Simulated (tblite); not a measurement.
Write Cartesian coordinates for `C#C[Si@@H]1[SiH2][SiH2][Si@H]1OC` as optimised with GFN2-xTB.

```
atom  x, y, z in Å
C1     1.6225    3.7270   -1.1297
C2     1.2496    2.7815   -0.4857
Si3    0.7024    1.2935    0.4716
Si4    2.2510   -0.4886    0.1900
Si5    0.7242   -1.5809   -1.2436
Si6   -0.8820    0.0870   -0.7720
O7    -1.8665   -0.4088    0.4447
C8    -2.8397   -1.3966    0.3754
H9     1.9400    4.5604   -1.6892
H10    0.4339    1.8567    1.8089
H11    3.5675   -0.1410   -0.3638
H12    2.6086   -1.2199    1.4182
H13    1.1574   -1.7041   -2.6430
H14    0.3824   -2.9735   -0.8973
H15   -1.7510    0.6013   -1.8521
H16   -3.6111   -1.1365   -0.3547
H17   -2.3981   -2.3554    0.0864
H18   -3.3000   -1.4958    1.3594
```

Orientation and origin are arbitrary. Atoms count from 1 in this order. Si6 (oxygen-bound silicon) has angles from 90.6° to 127.2°. The 4-membered ring Si3–Si4–Si5–Si6 has internal angles of 89.5° to 90.6° (sum 359°, against 360° for a flat polygon); it is slightly puckered (a soft mode that the optimisation may not have finished), 0.06 Å rms from its mean plane, widest ring torsion 6°. Si3 (SiH silicon) has angles from 89.5° to 123.6°. O7 (silyl ether oxygen) is bent (angle 126.7°).

Bonds between heavy atoms (Å): C1≡C2 1.203, C2–Si3 1.852, Si3–Si4 2.378, Si4–Si5 2.362, Si5–Si6 2.363, Si6–O7 1.642, O7–C8 1.388, Si3–Si6 2.348.

The geometry is computed with GFN2-xTB (gas phase).

Point group: C1 (no symmetry element, even within 0.4 Å). Its GFN2-xTB frequencies are all real (lowest 37 cm⁻¹). The numbers are those of one conformer (Si5–Si6–O7–C8 -71°, C2–Si3–Si4–Si5 -105°, Si3–Si4–Si5–Si6 -5°, Si4–Si5–Si6–O7 -95°, C2–Si3–Si6–Si5 106°). 2 starts were optimised and ended at 0.00 and 0.13 kcal/mol (GFN2-xTB); the lowest of these is shown.

Wall times with 18 atoms in the input: GFN2-xTB harmonic vibrations run, 3.9 s; GFN2-xTB geometry optimisation, 6.5 s. They ran on one thread of Intel Xeon at 2.5 GHz. The times give a sense of scale, and aren't a controlled comparison. The hosts were shared, so the times are rough.
